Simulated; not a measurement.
Calculated with an electronic-structure code (gas phase, PBE0-D4/def2-TZVP geometries, no zero-point term in ΔE). CBS: MP2 limit from def2 TZ/QZ plus the TZ coupled-cluster correction, frozen cores. Functionals use def2-TZVPP. B3LYP here is the variant with VWN-RPA as its local correlation; programs differ in this. One conformer a species, not always the lowest.

Consider the substitution at a C–Si bond: `C[SiH2]OB(O)O` + `O[SiH2]S[SiH2]F` → `CO[SiH2]S[SiH2]F` + `OB(O)O[SiH3]`.

(1) Is it downhill or uphill in electronic energy at CCSD(T)/CBS, and by how much? (An estimate is asked.)

(2) What do these levels give: PBE0-D4, B3LYP-D4, ωB97X-V, HF/def2-QZVPP, SCS-MP2/def2-QZVPP, HF/CBS(def2)? (Estimate.)

Largest T1 diagnostic among the species: 0.012.

## Answers

(1) Computed: Uphill: ΔE = +110.2 kJ/mol.

(2) The calculation gave: PBE0-D4 109.7, B3LYP-D4 100.6, ωB97X-V 102.6, HF/def2-QZVPP 94.9, SCS-MP2/def2-QZVPP 107.1, HF/CBS(def2) 94.9 kJ/mol.

In def2-TZVPP, CCSD(T) changes the Hartree–Fock value by +11.1 kJ/mol (the triples alone add +0.7 kJ/mol) and MP2 changes it by +17.6 kJ/mol. The D4 term adds −3.5 kJ/mol with B3LYP and −2.0 kJ/mol with PBE0; it sums over pairs of atoms, weighted by their polarisabilities, and B3LYP, whose exchange is more repulsive, gets the larger term.

Wall times of runs on species here (10 to 13 atoms): PBE0-D4/def2-TZVPP single point (4 runs), 1.8 to 3.5 s each on 2 to 4 threads, plus one NVIDIA H100 GPU for 2 of the runs; PBE0-D4/def2-TZVP vibrational analysis (2 runs), 1.9 to 2.3 min each on 4 threads. They ran on AMD EPYC 7R13 or Arm Neoverse V1. The hosts and some GPUs were shared, so the times are rough. The program was a development build.
